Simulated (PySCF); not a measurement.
C₂H₁₂N₂Si₂, SMILES C[Si@H](CN)N[SiH3]. Atoms are numbered in the order given.

```xyz
18

C     -0.4810    -2.0652    -1.0529
Si     0.3551    -0.3851    -0.9213
C      1.8033    -0.4808     0.2924
N      2.3445     0.8579     0.5147
N     -0.7623     0.8500    -0.3512
Si    -1.7528     0.8295     1.0779
H     -0.8794    -2.3830    -0.0753
H     -1.3193    -2.0341    -1.7670
H      0.2295    -2.8369    -1.3926
H      0.8230     0.0777    -2.2597
H      2.5794    -1.1272    -0.1579
H      1.4623    -1.0146     1.2093
H      3.0527     0.8595     1.2484
H      1.6015     1.4867     0.8204
H     -0.8776     1.6467    -0.9729
H     -1.3054    -0.3306     1.9017
H     -3.2132     0.6712     0.7951
H     -1.5948     2.0838     1.8765
```

Coordinates come from a B3LYP-D3(BJ)/def2-SVP optimisation. The structure was generated by enumeration; whether it is a known compound was not checked. Other conformers were not sampled.

Calculation: PBE/def2-TZVP (PySCF).

Atomic charges (e):

| atom | IAO | meta-Löwdin |
|---|---|---|
| C1 | -0.75 | -0.61 |
| Si2 | 1.02 | 0.84 |
| C3 | -0.46 | -0.36 |
| N4 | -0.58 | -0.50 |
| N5 | -0.92 | -0.77 |
| Si6 | 0.69 | 0.54 |
| H7 | 0.16 | 0.13 |
| H8 | 0.16 | 0.13 |
| H9 | 0.16 | 0.13 |
| H10 | -0.13 | -0.11 |
| H11 | 0.15 | 0.12 |
| H12 | 0.11 | 0.09 |
| H13 | 0.25 | 0.22 |
| H14 | 0.24 | 0.21 |
| H15 | 0.28 | 0.24 |
| H16 | -0.12 | -0.09 |
| H17 | -0.14 | -0.11 |
| H18 | -0.13 | -0.10 |

Computed Mayer and Wiberg (Löwdin basis) orders of the bonds:
```tsv
bond	Mayer	Wiberg
C1–Si2	0.99	1.20
Si2–C3	0.97	1.09
C3–N4	1.01	1.48
Si2–N5	1.10	1.33
N5–Si6	1.15	1.47
C1–H7	0.94	0.90
C1–H8	0.95	0.90
C1–H9	0.94	0.90
Si2–H10	0.94	0.88
C3–H11	0.93	0.86
C3–H12	0.92	0.87
N4–H13	0.93	0.96
N4–H14	0.93	0.95
N5–H15	0.89	0.88
Si6–H16	0.94	0.95
Si6–H17	0.93	0.96
Si6–H18	0.93	0.96
```
